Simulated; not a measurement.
Md C, configuration [He]. Method: Dirac Kohn-Sham, exchange-only LDA, spin-unpolarised, spherical densities, point nucleus; computed with a radial shooting solver on a logarithmic mesh with Libxc functionals.

Normalised radial functions P(r) = r R(r) (large component), r in bohr:

| r | 1s1/2 | 2p1/2 |
|---|---|---|
| 0.001037 | 3.6936 | 0.3652 |
| 0.001247 | 4.0953 | 0.4247 |
| 0.001499 | 4.5214 | 0.4957 |
| 0.001802 | 4.9664 | 0.5806 |
| 0.002165 | 5.4218 | 0.6827 |
| 0.002603 | 5.8753 | 0.8054 |
| 0.003129 | 6.3106 | 0.9533 |
| 0.003761 | 6.7062 | 1.1310 |
| 0.004521 | 7.0358 | 1.3439 |
| 0.005434 | 7.2690 | 1.5970 |
| 0.006531 | 7.3721 | 1.8948 |
| 0.007851 | 7.3123 | 2.2395 |
| 0.009437 | 7.0617 | 2.6293 |
| 0.01134 | 6.6042 | 3.0563 |
| 0.01363 | 5.9425 | 3.5031 |
| 0.01639 | 5.1046 | 3.9404 |
| 0.0197 | 4.1469 | 4.3249 |
| 0.02368 | 3.1505 | 4.6013 |
| 0.02846 | 2.2082 | 4.7074 |
| 0.03421 | 1.4048 | 4.5883 |
| 0.04113 | 0.7955 | 4.2135 |
| 0.04943 | 0.3916 | 3.5980 |
| 0.05942 | 0.1630 | 2.8125 |
| 0.07142 | 0.0554 | 1.9752 |
| 0.08585 | 0.0148 | 1.2187 |
| 0.1032 | 0.0029 | 0.6431 |
| 0.124 | 0.0004 | 0.2811 |
| 0.1491 | 0.0000 | 0.0979 |

1s1/2: eigenvalue -162443 eV, 0 radial nodes, <r> = 0.0117 bohr, 90 % of the charge inside 0.0219 bohr. 2p1/2 (empty): eigenvalue -41625 eV, 0 radial nodes, <r> = 0.0368 bohr, 90 % of the charge inside 0.0630 bohr.

The run behind this took 0.05 s of wall time on one thread (processor not recorded).
